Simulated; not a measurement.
The numbers below are computed, except where a source is named.
Species: La II. Configuration: [Kr] 4d10 5s2 5p4 5d2 6s2 (not the ground configuration). Code: a radial shooting solver on a logarithmic mesh with Libxc functionals. Model: scalar-relativistic Kohn-Sham, SCAN, spin-unpolarised, spherical densities, finite nucleus; meta-GGA in the generalised Kohn-Sham scheme; Fermi nuclear charge, rms radius 4.855 fm.

Normalised radial functions P(r) = r R(r), r in bohr:

r,4s
0.001191,0.0910
0.001387,0.1033
0.001602,0.1162
0.001865,0.1312
0.002171,0.1478
0.002527,0.1659
0.002942,0.1855
0.003425,0.2065
0.003956,0.2273
0.004605,0.2501
0.005361,0.2729
0.006241,0.2951
0.007266,0.3154
0.008459,0.3323
0.009769,0.3436
0.01137,0.3482
0.01324,0.3427
0.01541,0.3241
0.01794,0.2895
0.02089,0.2360
0.02432,0.1616
0.02808,0.0714
0.03269,-0.0428
0.03806,-0.1712
0.04431,-0.3042
0.05158,-0.4273
0.06005,-0.5210
0.06935,-0.5625
0.08074,-0.5358
0.09399,-0.4214
0.1094,-0.2162
0.1274,0.0627
0.1483,0.3723
0.1713,0.6375
0.1994,0.8165
0.2321,0.8230
0.2702,0.6199
0.3146,0.2213
0.3662,-0.3050
0.4229,-0.8113
0.4923,-1.2345
0.5732,-1.4512
0.6673,-1.4279
0.7768,-1.2092
0.9043,-0.8879
1.053,-0.5672
1.216,-0.3252
1.415,-0.1565
1.648,-0.0622
1.918,-0.0203
2.233,-0.0054
2.6,-0.0012
3.002,-0.0002
3.495,0.0000
4.069,0.0000
4.737,0.0000
5.515,0.0000
6.42,0.0000
7.414,0.0000
8.632,0.0000
10.05,0.0000
11.7,0.0000

4s: eigenvalue -286.12 eV, 3 radial nodes at r = 0.0310, 0.123, 0.336 bohr, <r> = 0.654 bohr, 90 % of the charge inside 0.938 bohr.

Run time: the run behind this needed 0.22 s (wall time) on one thread (processor not recorded).
